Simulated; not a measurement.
C$_{3}$H$_{11}$BClN, SMILES `C[NH2+][B-](C)(C)Cl` at its PBE0-D4/def2-TZVP geometry, where that method's forces vanish. The species carries charge 0 and has multiplicity 1.

```xyz
17

C    -0.8812   -0.5190    1.8082
N    -0.7619   -0.6988    0.3527
B     0.0503    0.4567   -0.4877
C     0.0899   -0.0601   -2.0027
C     1.4682    0.7217    0.2004
Cl   -1.1015    1.9496   -0.3182
H     0.1111   -0.5653    2.2512
H    -1.5162   -1.2900    2.2462
H    -1.3068    0.4660    1.9903
H    -1.6893   -0.7309   -0.0647
H    -0.3168   -1.5896    0.1446
H     0.7058   -0.9621   -2.1178
H     0.5329    0.7030   -2.6472
H    -0.9022   -0.2773   -2.4156
H     1.4043    1.1301    1.2132
H     2.0871   -0.1846    0.2404
H     2.0263    1.4506   -0.3932
```

(1) What forces (eV/Å) does PBE-D4/def2-TZVPP give on these atoms? (Best estimate.)

## Answers

(1) The calculation gave: 
```
C1  -0.033 -0.029  0.172
N2   0.114  0.144 -0.062
B3   0.041  0.050 -0.039
C4  -0.009  0.008  0.083
C5  -0.073 -0.028 -0.028
Cl6 -0.114  0.150  0.016
H7   0.197 -0.005  0.098
H8  -0.126 -0.148  0.104
H9  -0.088  0.208  0.039
H10 -0.314 -0.018 -0.151
H11  0.145 -0.308 -0.078
H12  0.117 -0.172 -0.034
H13  0.085  0.140 -0.131
H14 -0.187 -0.044 -0.090
H15  0.001  0.078  0.197
H16  0.129 -0.164  0.011
H17  0.114  0.137 -0.107
```

Wall times of runs on this molecule (17 atoms): PBE-D4/def2-TZVPP single point, 5.5 s; PBE0-D4/def2-TZVPP single point, 7 s; PBE0-D4/def2-TZVP relaxation, 58 s. They ran on 4 threads of Arm Neoverse V1. The hosts were shared, so the times are rough. The program was a development build.
